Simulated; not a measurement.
Ds I, 110 electrons, occupied as [Rn] 5f14 6d8 7s2 (a chosen configuration; the ground configuration is not known). Method: Dirac Kohn-Sham, PBE, spin-unpolarised, spherical densities, point nucleus; open shells are shared between the two j in proportion to 2j + 1; computed with a radial shooting solver on a logarithmic mesh with Libxc functionals.

Radial electron density D(r) = 4 pi r^2 rho(r):

```
   r/bohr * D(r) (the largest magnitude, 222, reaches the edge; | marks zero)
0.0009955 |                *
  0.00136 |                      *
 0.001858 |                             *
 0.002538 |                                    *
 0.003468 |                                           *
 0.004738 |                                               *
 0.006472 |                                                *
 0.008842 |                                            *
  0.01208 |                                        *
   0.0165 |                                         *
  0.02255 |                                                *
   0.0308 |                                                      *
  0.04208 |                                                 *
  0.05749 |                                             *
  0.07853 |                                                    *
   0.1073 |                                                   *
   0.1466 |                                      *
   0.2002 |                                          *
   0.2736 |                                  *
   0.3737 |                  *
   0.5106 |                 *
   0.6975 |            *
   0.9529 |      *
    1.302 |   *
    1.779 | *
     2.43 |*
    3.319 *
    4.535 *
    6.195 *
    8.464 *
```

D(r) has 5 maxima, at r = 0.00579, 0.0315, 0.0914, 0.217, 0.498 bohr, and minima at 0.0137, 0.0557, 0.158, 0.432 bohr, inside which lie 2.22, 10.57, 30.24, 63.75 electrons.

Time and hardware: the run behind this took 0.22 s of wall time on one thread (processor not recorded).
